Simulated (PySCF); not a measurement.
## Multinuclear NMR of C₇H₁₀O₂S

Geometry:
```
atom   x (Å)   y (Å)   z (Å)
  C1  -2.157   0.404  -0.684
  C2  -1.729  -0.868   0.025
  C3  -0.665  -0.646   1.106
  C4   0.579   0.002   0.620
  C5   1.272   1.073   1.032
  C6   2.532   1.314   0.302
  C7   2.804   0.423  -0.658
  S8   1.478  -0.760  -0.742
  O9   0.759  -0.588  -2.003
 O10   1.912  -2.091  -0.334
 H11  -1.314   0.838  -1.244
 H12  -2.528   1.159   0.028
 H13  -2.960   0.200  -1.408
 H14  -2.594  -1.354   0.506
 H15  -1.344  -1.589  -0.715
 H16  -1.070  -0.037   1.932
 H17  -0.381  -1.624   1.536
 H18   0.952   1.714   1.857
 H19   3.180   2.159   0.543
 H20   3.644   0.366  -1.350
```

- shieldings: GIAO PBE0/pcSseg-1
- PBE0-D3(BJ)/def2-SVP geometry
- code: PySCF
- rapidly exchanging positions averaged, in vacuum, relativity neglected, single conformer

**Question.** What are the $^{17}$O shifts?

**Answer.** 
| atoms | environment | σ (ppm) | δ (ppm) |
| --- | --- | --- | --- |
| O9/O10 | S=O oxygen | 151.4 | 129.0 |

Shieldings were converted by a linear fit to measured shifts: $^{17}$O (scatter 13.4 ppm rms, 14.2 ppm with the 1 outlier that the fit left out vs liquid water, solution or neat liquid). A few per cent of atoms miss by over 2 rms, more outside the fitted compound classes.

On a 300 MHz spectrometer $^{17}$O resonates near 40.7 MHz, so 1 ppm is 40.7 Hz.

**Question.** Where does $^{33}$S resonate?

**Answer.** 
```json
{"atoms": "S8", "environment": "sulfone sulfur", "σ (ppm)": "157.4", "δ (ppm)": "-5"}
```

Shieldings were converted by a linear fit to measured shifts: $^{33}$S: δ = 138.96 − 0.913σ (rms 31.7 ppm, 19 shifts vs sulfate, solution or neat liquid). A few per cent of atoms miss by over 2 rms, more outside the fitted compound classes.

The PBE0/pcSseg-1 NMR shielding run behind this (20 atoms in its input) took 45 s (wall time) on one thread (processor not recorded).
